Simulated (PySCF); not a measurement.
HCl$_{3}$OTi, septet, geometry from GFN2-xTB of the triplet state, not of the singlet ground state, with two Cl atoms drawn close together (such geometries of metal compounds can be far from the true shape) (the septet is a highly excited spin state, set on purpose: TiCl$_{3}$(OH) is formally Ti(IV), d$^{0}$, with a closed-shell singlet ground state).

The PySCF input:
```python
from pyscf import gto, scf, dft

mol = gto.M(
    atom='''
Ti   -0.54974885    0.09796153   -0.12187001
Cl    1.41842475    1.26250066   -0.23209330
Cl    0.69149532   -0.35310938    1.74838553
Cl   -0.31145690   -1.58084807   -1.40392371
O    -1.95692250    0.98389176    0.08434367
H    -2.82401938    1.38847767    0.09612609
''',
    basis='cc-pvdz',
    spin=6,
    verbose=4,
)

mf = dft.UKS(mol)
mf.xc = 'pbe0'
mf = mf.density_fit(auxbasis='def2-universal-jkfit')
mf.kernel()
mf.analyze()
```

### Question
Estimate the dipole moment that DF-PBE0/cc-pVDZ (PySCF) returns for this input.

### Answer
1.49 D

### Question
Give the nuclear repulsion energy of this geometry, which depends on neither the functional nor the spin state.

### Answer
544.5884 Eh

The dipole moment belongs to the septet state on which the SCF converged, which isn't shown to be the lowest septet.
